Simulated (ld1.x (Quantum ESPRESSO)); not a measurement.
The numbers below are computed, except where a source is named.
**Hardness and transferability of assorted potentials**

Generated with ld1.x 7.5 (TM, RRKJ, ultrasoft, PAW), atompaw 4.2 or ONCVPSP 4.0.1. The cutoff is in Ry: for ld1.x and atompaw files where the sum of valence levels is converged to 10 mRy in a Bessel basis, for ONCV files where the hardest occupied wave has 1 mHa per electron of residual kinetic energy. The error is the largest all-electron minus pseudo excitation energy over each file’s own four to seven test configurations (ionisations up to +4, promotions, holes and added fractions of an electron), all of which were solved. The labels leave out finer settings (local radius, basis sizes, second energies), which also bear on the numbers. Spin-polarised tests are not counted. The rows are a selection from randomly drawn settings: files with unsolved tests, undetermined cutoffs or missed reference levels are left out.

| element | potential | cutoff (Ry) | largest error (meV) | bound ghosts |
| --- | --- | --- | --- | --- |
| O | TM, BLYP, non-relativistic, rc 0.70/1.00 (sp), local smoothed, core correction yes, reference 2s1.5 2p4.5 | 120 | +164 | none |
| Cl | TM, PBEsol, scalar-relativistic, rc 1.10/1.15 (sp), local smoothed, core correction no, reference 3s2 3p5 | 80 | +442 | none |
| Rb | TM, LDA (PZ), scalar-relativistic, rc 2.32/1.80/4.34 (spd), local s, core correction yes, reference 4s2 4p6 4d1 5s0 5p0 | 30 | +959 | none |
| Es | TM, PBE, scalar-relativistic, rc 1.55/2.35/2.95 (spd), local s, core correction yes, reference 6s2 6p6 6d1 7s0 7p0 | 60 | +481 | none |
| Lr | TM semilocal, PBEsol, scalar-relativistic, rc 2.80/3.20/2.35 (spd), local s, core correction yes, reference 6d1 7s1.5 7p0.5 | 12 | -74 | none |

(1) Fill in the row for Ho: ultrasoft, LDA (PZ), fully relativistic, rc 3.50/3.60/3.35 (spd), local smoothed, core correction yes, reference 5d1 6s2 6p0.

(2) Fill in the row for Ru: TM semilocal, PBE, scalar-relativistic, rc 2.45/4.00/1.95 (spd), local d, core correction no, reference 4d7 5s1 5p0.

(3) Fill in the row for Be: TM, PBE, scalar-relativistic, rc 2.20/2.60 (sp), local s, core correction no, reference 2s2 2p0.

Answers

(1) cutoff 8 Ry, largest error -227 meV, bound ghosts: none.

(2) cutoff 45 Ry, largest error +52 meV, bound ghosts: none.

(3) cutoff 8 Ry, largest error -33 meV, bound ghosts: none.

Timing: 8 timed runs behind this took 0.74 to 2.2 s of wall time each (median 1.7 s), on one thread (processor not recorded).
